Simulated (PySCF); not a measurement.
How the electrostatic solvation energy scales with the dielectric constant

System: H$_{5}$BGeO$_{2}$ (SMILES O[B](O)[GeH3]), singlet, at a GFN2-xTB geometry. Level: PBE/6-31G (PySCF). Sums are taken with unrounded values, so a last digit can differ.

IEF-PCM at a fixed geometry gives E(solvent) - E(gas) = -9.41 kcal/mol in methanol (ε = 32.613). Other solvents: chloroform (ε = 4.7113), toluene (ε = 2.3741), n-hexane (ε = 1.8819).

### Question
Estimate the other solvents by scaling with f(ε) = (ε - 1)/(2ε + 1) (Onsager, for a dipole).

### Answer
f = 0.4774 for methanol; each estimate is -9.41 × f(ε)/0.4774.
| solvent | f(ε) | estimate (kcal/mol) | IEF-PCM run (kcal/mol) |
|---|---|---|---|
| chloroform | 0.3561 | -7.02 | -6.71 |
| toluene | 0.2390 | -4.71 | -4.32 |
| n-hexane | 0.1851 | -3.65 | -3.29 |
The scaling leaves out higher multipoles, the cavity's shape and the solute's polarisation. Cavity and dispersion terms are in neither column.
